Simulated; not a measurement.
Reaction (formal exchange of groups at a B–O bond): `CC(=O)OBCl` + CH₃SH → `SCBCl` + `CC(=O)O`

Calculated with an electronic-structure code (gas phase, PBE0-D4/def2-TZVP geometries, no zero-point term in ΔE). CBS: MP2 limit from def2 TZ/QZ plus the TZ coupled-cluster correction, frozen cores. This one scheme is used for every species. One conformer a species, not always the lowest.

`CC(=O)OBCl`:

```xyz
10

C    -1.432    0.791   -0.342
C    -0.348    0.188    0.483
O    -0.382   -0.037    1.651
O     0.769   -0.059   -0.288
B     1.717   -0.965    0.079
Cl    3.165   -1.024   -0.893
H    -1.696    0.113   -1.157
H    -1.068    1.714   -0.799
H    -2.301    0.994    0.278
H     1.577   -1.714    0.988
```

CH₃SH:

Z-matrix (Å, degrees):
```
C
S 1 1.806
H 1 1.089 2 111.5
H 1 1.089 2 111.5 3 -123.8
H 1 1.090 2 106.2 3 118.1
H 2 1.342 1 97.1 3 61.9
```

`SCBCl`:

Z-matrix (Å, degrees):
```
C
B 1 1.558
S 1 1.809 2 111.5
H 1 1.096 2 108.3 3 -122.5
H 1 1.096 2 108.3 3 122.4
Cl 2 1.746 1 118.7 3 180.0
H 2 1.192 1 124.4 3 -0.1
H 3 1.343 1 97.5 2 180.0
```

`CC(=O)O`:

Z-matrix (Å, degrees):
```
C
C 1 1.495
H 1 1.092 2 109.8
H 1 1.092 2 109.8 3 117.7
H 1 1.087 2 109.6 3 -121.2
O 2 1.200 1 126.0 3 121.1
O 2 1.346 1 111.6 3 -58.9
H 7 0.968 2 106.4 1 180.0
```

```tsv
species	SCS-MP2/def2-TZVPP energy (Eh)
`CC(=O)OBCl`	-713.24775
CH₃SH	-438.12094
`SCBCl`	-922.63247
`CC(=O)O`	-228.69746
```

Problem. Work out ΔE.

Solution. ΔE = (-922.63247) + (-228.69746) − (-713.24775) − (-438.12094) = 0.03876 Eh = +1.05 eV. CCSD(T)/CBS gives +1.02 eV.

Largest T1 diagnostic among the species: 0.015.

In def2-TZVPP, CCSD(T) changes the Hartree–Fock value by −0.09 eV (the triples alone add −0.00 eV) and MP2 changes it by −0.11 eV. At CCSD(T), def2-SVP lies +0.13 eV from the extrapolated value and def2-TZVPP +0.02 eV.

Wall times of runs on species here (6 to 10 atoms): PBE0-D4/def2-TZVPP single point (4 runs), 0.35 to 5 s each; CCSD(T)/def2-SVP single point (4 runs), 0.2 to 5.5 s each; PBE0-D4/def2-TZVP relaxation (4 runs), 2.7 s to 2 min each; CCSD(T)/def2-TZVPP single point (4 runs), 1.4 s to 1.7 min each; PBE0-D4/def2-TZVP vibrational analysis (4 runs), 7.5 s to 2.8 min each. They ran on 2 to 4 threads of various Intel Xeon processors (where recorded). Some hosts were shared, and the program was a development build.
